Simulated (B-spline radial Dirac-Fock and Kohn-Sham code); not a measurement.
# X-ray emission lines of Mt⁷⁵⁺

System: Mt⁷⁵⁺ in the configuration 1s2 2s2 2p6 3s2 3p6 3d10 4s2 4p4 (predicted ground configuration).

Calculated with a radial B-spline solver, using relaxed Dirac-Fock hole states (ΔSCF) with Breit and QED corrections and a finite nucleus. A line energy is the difference of two single-hole energies; the list is a selection of electric-dipole transitions between resolved j subshells. Correlation energy is missing from these numbers.

```
       line  energy (eV)  wavelength (Å)
 Kβ3 (K-M2)     168512.6        0.073576
 Kα2 (K-L2)     142648.7        0.086916
Lγ5 (L2-N1)      32904.8         0.37680
Lβ1 (L2-M4)      28863.8         0.42955
Lβ4 (L1-M2)      26911.6         0.46071
 Lη (L2-M1)      25392.1         0.48828
```
